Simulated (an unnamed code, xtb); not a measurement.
**Two conformers of C2H10BN**

We compare a, `CC[BH2-][NH3+]`, a singlet, with b, `CC[BH2-][NH3+]`, a singlet. Both are isolated molecules in the gas phase, relaxed with B3LYP-D3(BJ)/def2-SVP.

a (Å):

```xyz
14

C    -1.9025   -1.5345    0.1387
C    -0.4416   -1.0820    0.0325
B    -0.1609   -0.2155   -1.3020
N     1.4428    0.2017   -1.2818
H    -2.1883   -2.1518   -0.7295
H    -2.5840   -0.6673    0.1515
H    -2.1038   -2.1276    1.0477
H     0.2100   -1.9808    0.0654
H    -0.1846   -0.5007    0.9433
H    -0.2900   -0.8460   -2.3484
H    -0.7474    0.8633   -1.3347
H     2.0386   -0.6304   -1.2707
H     1.6899    0.7555   -2.1044
H     1.6682    0.7537   -0.4500
```

b (Å):

```xyz
14

C    -0.3829    0.1172    0.9485
C     0.1814    1.2697    0.1065
B     1.2530    0.8425   -1.0253
N     0.4652   -0.1405   -2.1093
H    -0.9401   -0.6196    0.3357
H     0.4263   -0.4403    1.4498
H    -1.0882    0.4516    1.7289
H     0.6857    1.9877    0.7786
H    -0.6591    1.8450   -0.3352
H     1.6602    1.7719   -1.7153
H     2.1650    0.1336   -0.6058
H     1.1033   -0.4623   -2.8393
H    -0.3091    0.3535   -2.5607
H     0.0767   -0.9647   -1.6435
```

Which of the two would you expect CCSD(T)/def2-SVP + ΔMP2/def2-TZVPP electronic energies to favour?

Too close to call at this level: CCSD(T)/def2-SVP + ΔMP2/def2-TZVPP gives E(b) − E(a) = −0.17 kcal/mol.

The same difference at several levels:

```json
{"level": "B3LYP-D3(BJ)/def2-SVP", "geometry": "B3LYP-D3(BJ)/def2-SVP", "E(b) − E(a) (kcal/mol)": "−0.39", "departure from the last row (kcal/mol)": "−0.22", "job, with rough time for the two": "optimisation, 47 s"}
{"level": "HF/def2-SVP", "geometry": "B3LYP-D3(BJ)/def2-SVP", "E(b) − E(a) (kcal/mol)": "+0.28", "departure from the last row (kcal/mol)": "+0.46", "job, with rough time for the two": "part of the CCSD(T) run"}
{"level": "MP2/def2-SVP", "geometry": "B3LYP-D3(BJ)/def2-SVP", "E(b) − E(a) (kcal/mol)": "−0.04", "departure from the last row (kcal/mol)": "+0.13", "job, with rough time for the two": "part of the CCSD(T) run"}
{"level": "CCSD(T)/def2-SVP", "geometry": "B3LYP-D3(BJ)/def2-SVP", "E(b) − E(a) (kcal/mol)": "−0.02", "departure from the last row (kcal/mol)": "+0.16", "job, with rough time for the two": "single point"}
{"level": "CCSD(T)/def2-SVP + ΔMP2/def2-TZVPP", "geometry": "B3LYP-D3(BJ)/def2-SVP", "E(b) − E(a) (kcal/mol)": "−0.17", "departure from the last row (kcal/mol)": "", "job, with rough time for the two": "single point, 27 s"}
```

The largest departure from CCSD(T)/def2-SVP + ΔMP2/def2-TZVPP is that of HF/def2-SVP, 0.46 kcal/mol. Levels run at GFN2-xTB geometries aren't shown. The last row adds to CCSD(T) the change of the MP2 difference between the two basis sets, here −0.16 kcal/mol.

With harmonic frequencies from B3LYP-D3(BJ)/def2-SVP (ideal gas, rigid rotor, one conformer each, 1000 K, 1 atm): on the last row, ΔE + ΔZPE = −0.24, ΔH = −0.21, ΔG = −0.13 kcal/mol.

The correlated steps freeze 4 core orbitals. Mirror images aren't counted in ΔG. Run with the unnamed code; the last row on 2 threads of Intel(R) Xeon(R) Platinum 8175M CPU @ 2.50GHz (Skylake/Cascade Lake) on a shared host.
